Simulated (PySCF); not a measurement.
CdI (SMILES [Cd][I]), doublet, geometry from GFN2-xTB (such geometries of metal compounds can be far from the true shape) (the spin is typed, not shown lowest) (core potentials on Cd, I).

Here is a job for PySCF.
```python
from pyscf import gto, scf, dft

mol = gto.M(
    atom='''
Cd   -0.00000000   -0.00000000   -1.49381317
I     0.00000000    0.00000000    1.35288740
''',
    basis='def2-svp',
    ecp={'Cd': 'def2-svp', 'I': 'def2-svp'},
    spin=1,
    verbose=4,
)

mf = dft.UKS(mol)
mf.xc = 'b97m_v'
mf.grids.atom_grid = (99, 590)
mf.grids.prune = None
mf.kernel()
```

What does this run give for the HOMO energy, Mulliken (on the basis functions themselves) charges in atom order, <S^2>, total energy, dipole moment?


- HOMO energy: -5.48 eV
- Mulliken (on the basis functions themselves) charges in atom order: Cd1 0.31, I2 -0.31
- <S^2>: 0.753
- total energy: -465.435871 Ha
- dipole moment: 3.24 D

These values belong to the state on which the SCF converged, which isn't shown to be the lowest.

Roughly what does it cost on one core?

roughly 40 core-seconds.
